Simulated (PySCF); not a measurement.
# Correlation energy of At⁵⁵⁺ (astatine, charge +55)

Starting occupation: [Ar] 3d10 4s2. All numbers are calculated (PySCF 2.14, X2C-1e with screened-nucleus spin-orbit coupling, Gaussian nucleus, in an even-tempered Gaussian basis (18 s from 3.8 bohr⁻², ratio 2.6; 15 p from 5 bohr⁻², ratio 2.6; 10 d from 5 bohr⁻², ratio 2.6; 6 f from 5.1 bohr⁻², ratio 2.8)). Frozen: [Ar]; 12 electrons correlated; the 90 highest virtual spinors left out.

MP2 pair energies summed by pair of shells (mhartree):

```
       pair   energy  share (%)
3d3/2-3d5/2  -190.66       34.9
3d5/2-3d5/2  -134.76       24.7
4s1/2-4s1/2   -65.89       12.1
3d5/2-4s1/2   -58.99       10.8
3d3/2-3d3/2   -58.24       10.7
3d3/2-4s1/2   -37.79        6.9
```

Total MP2 correlation energy: -546.34 mhartree.

The virtual space was cut to 68 spinors, which keep -526.28 of the -546.34 mhartree of MP2 correlation.

| level | correlation energy (mhartree) |
| --- | --- |
| CCSD | -528.88 |
| (T) | -0.56 |
| CCSD(T) | -529.44 |

Diagnostics: T1 = 9.9e-05, largest double amplitude 0.062.

Cost of the coupled-cluster step: 92 s of wall time on 1 thread of Neoverse-V2 (shared host), for 12 occupied and 68 virtual spinors.

The coupled-cluster values are those of the cut space; adding the MP2 remainder, -20.06 mhartree, estimates the full space.

At this charge the one-electron X2C treatment keeps the bare 1/r₁₂, with no two-electron picture change or Breit term. The effect here is smaller than on the frozen 1s shell.
